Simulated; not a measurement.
Reactions of FGeH$_{4}$N, SMILES `[NH2][GeH2][F]`.

Isolated molecules relaxed with PBE0-D4/def2-TZVP; ΔE leaves out vibrations. CBS: MP2 limit from def2 TZ/QZ plus the TZ coupled-cluster correction, frozen cores. This one scheme is used for every species. DFT in def2-TZVPP. For Ge outer-core shells are correlated without core-valence functions, which leaves a few kJ/mol of doubt a bond. Scalar relativity is left out up to krypton. One conformer a species, not always the lowest.

| reaction | PBE-D4 (kJ/mol) | r2SCAN-D4 (kJ/mol) | MP2/CBS(def2) (kJ/mol) | CCSD(T)/CBS(def2) (kJ/mol) |
| --- | --- | --- | --- | --- |
| `[NH2][GeH2][F]` + `CC1CCC1` → `[CH3][GeH2][F]` + `NC1CCC1` | 40 | 44 | 51 | 47 |
| `[NH2][GeH2][F]` + `N[SiH](O)Cl` → `[NH2][GeH2][O][SiH](N)Cl` + H–F | 19 | 21 | 9 | 11 |
| `[NH2][GeH2][F]` + `[SiH3]S` → `[F][GeH2][SiH2]S` + NH₃ | -3 | 8 | 18 | 13 |
| `[NH2][GeH2][F]` + H₂ → `[F][GeH3]` + NH₃ | 3 | 5 | 12 | 6 |
| `[NH2][GeH2][F]` + `BCS` → `BC[S][GeH2][F]` + NH₃ | -42 | -39 | -39 | -36 |
| `[NH2][GeH2][F]` + silanol → `[NH2][GeH2][SiH2]O` + H–F | 47 | 66 | 64 | 62 |
| `[NH2][GeH2][F]` + `N[SiH2]N` → `N[SiH2][NH][GeH2][NH2]` + H–F | 56 | 62 | 45 | 48 |
| `[NH2][GeH2][F]` + H₂S → `[F][GeH2][SH]` + NH₃ | -37 | -34 | -31 | -29 |
| `[NH2][GeH2][F]` + `[NH2][GeH2][NH2]` → `[NH2][GeH2][NH][GeH2][NH2]` + H–F | 54 | 60 | 42 | 45 |
| `[NH2][GeH2][F]` + HCl → `[NH2][GeH2][Cl]` + H–F | -13 | -8 | -17 | -13 |

Largest T1 diagnostic: 0.012, for `[F][GeH2][SiH2]S`.

Wall-clock times of runs on species here (2 to 15 atoms): PBE-D4/def2-TZVPP single point (24 runs), 0.1 to 9.5 s each on 2 to 4 threads, plus one NVIDIA H100 GPU for 4 of the runs; PBE0-D4/def2-TZVP vibrational analysis (16 runs), 0.15 s to 2.2 min each on 2 threads. They ran on various AMD EPYC and Arm Neoverse processors (where recorded). Some hosts and some GPUs were shared, and the program was a development build.
